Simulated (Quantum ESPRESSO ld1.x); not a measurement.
Values are calculated unless marked as measured or tabulated.
U LXXXIX, 4 electrons, occupied as [He] 2s2 (the NIST ground configuration).

Code: ld1.x of Quantum ESPRESSO 7.5. Model: scalar-relativistic Kohn-Sham, LDA (Slater exchange, Perdew-Zunger correlation), spin-polarised, spherical densities, point nucleus.

Energy parts (eV):
| part | energy |
|---|---|
| total | -327816.5 |
| kinetic | 435381.4 |
| electron-nucleus | -768232.5 |
| Hartree | 7289.2 |
| exchange-correlation | -2254.6 |

Orbitals (lengths in bohr, moments of r in powers of bohr):
\begin{tabular}{lrrr}
orbital & occ. & eigenvalue (eV) & <1/r> \\ \hline
1s & 2 & -128314 & 123.3 \\
2s & 2 & -32323.2 & 30.15 \\
\end{tabular}

The highest occupied level is 2s at -32323 eV. Summed over all electrons, <r^2> = 0.007788 bohr^2, which gives a Langevin (diamagnetic) susceptibility term of -0.00617 x 10^-6 cm^3/mol. For comparison, the ionisation energy in NIST's Atomic Spectra Database is 32400 eV (theoretical). In exact Kohn-Sham theory the highest level is minus the ionisation energy; the functional's error, spin-orbit coupling or QED terms that a run lacks, the filling of open shells and the uncertainty of a tabulated value can all part the two.

Beside tabulated values, note that scalar-relativistic runs lack spin-orbit coupling.

Cost: the run behind this needed 0.59 s of wall time on one thread (processor not recorded).
